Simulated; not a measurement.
The numbers below are computed, except where a source is named.
All-electron atom: Cd+ in [Ar] 3d10 4s2 4p5.75 4d10 5s1 5d0.25 (fractional occupations, a model configuration).

Level of theory: scalar-relativistic Kohn-Sham, r2SCAN, spin-unpolarised, spherical densities, finite nucleus; meta-GGA in the generalised Kohn-Sham scheme; Fermi nuclear charge, rms radius 4.6087 fm (a radial shooting solver on a logarithmic mesh with Libxc functionals).

Energy parts (eV):
part                       energy
total                 -152227.489
kinetic                158405.574
electron-nucleus      -367513.324
Hartree                 61083.445
exchange-correlation    -4203.184

Orbitals (lengths in bohr, moments of r in powers of bohr; <r^-3> diverges for s and p1/2; r(max) is where P^2 peaks):
| orbital | occ. | eigenvalue (eV) | r(max) | <r^2> | <1/r> | <r^-3> |
|---|---|---|---|---|---|---|
| 1s | 2 | -26588.62 | 0.01968 | 0.001250 | 50.63 | - |
| 2s | 2 | -3972.283 | 0.1112 | 0.02042 | 11.54 | - |
| 2p | 6 | -3562.648 | 0.08900 | 0.01611 | 11.11 | 4069 |
| 3s | 2 | -756.1832 | 0.3234 | 0.1462 | 4.076 | - |
| 3p | 6 | -620.7470 | 0.3168 | 0.1476 | 3.876 | 738.8 |
| 3d | 10 | -409.2643 | 0.2663 | 0.1333 | 3.641 | 100.7 |
| 4s | 2 | -120.6815 | 0.7967 | 0.8786 | 1.564 | - |
| 4p | 5.75 | -80.7523 | 0.8459 | 1.055 | 1.412 | 123.3 |
| 4d | 10 | -23.4959 | 0.9757 | 1.873 | 1.075 | 10.62 |
| 5s | 1 | -14.1911 | 2.202 | 7.606 | 0.4960 | - |
| 5d | 0.25 | -2.9250 | 5.960 | 53.65 | 0.1773 | 0.1869 |

The highest occupied level is 5d at -2.925 eV. The electron density at the nucleus is 1.636e+05 e/bohr^3 (large components only). The density falls to 0.001 e/bohr^3 at r = 3.87 bohr. Summed over all electrons, <r^2> = 50.22 bohr^2, which gives a Langevin (diamagnetic) susceptibility term of -39.8 x 10^-6 cm^3/mol.

The run behind this took 0.1 s of wall time on one thread (processor not recorded).
